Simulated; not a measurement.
Reactions of C2H5NOS, SMILES `N=CSCO`.

Program: an electronic-structure code. Geometries: PBE0-D4/def2-TZVP. ΔE: electronic, gas phase. CCSD(T)/CBS adds triple-zeta CCSD(T) − MP2 to the extrapolated MP2 energy (def2 sets, frozen cores). This one scheme is used for every species. Functionals use def2-TZVPP. For Se outer-core shells are correlated without core-valence functions, which leaves a few kJ/mol of doubt a bond. Scalar relativity is left out up to krypton. One conformer a species, not always the lowest.

```json
{"reaction": "`N=CSCO` + `OB[SiH3]` → `OCOB[SiH3]` + `N=CS`", "CCSD(T)/CBS(def2) (kcal/mol)": "?"}
{"reaction": "`N=CSCO` + H₂ → CH₃OH + `N=CS`", "CCSD(T)/CBS(def2) (kcal/mol)": "-10.1"}
{"reaction": "`N=CSCO` + `C[SeH]` → `C[Se]C=N` + `OCS`", "CCSD(T)/CBS(def2) (kcal/mol)": "5.3"}
{"reaction": "`N=CSCO` + `C=N` → `C=NC=N` + `OCS`", "CCSD(T)/CBS(def2) (kcal/mol)": "3.2"}
```

Question: Fill in the missing values. (An estimate is asked.)

Answer: the program gave: `N=CSCO` + `OB[SiH3]` → `OCOB[SiH3]` + `N=CS`: +5.7 kcal/mol.

Largest T1 diagnostic: 0.014, for `OB[SiH3]`.

Wall times of runs on species here (2 to 12 atoms): PBE0-D4/def2-TZVPP single point (11 runs), 0.05 to 2.7 s each; PBE0-D4/def2-TZVP vibrational analysis (10 runs), 0.15 s to 2.2 min each. They ran on 2 to 4 threads of various AMD EPYC, Arm Neoverse and Intel Xeon processors (where recorded). Some hosts were shared, and the program was a development build.
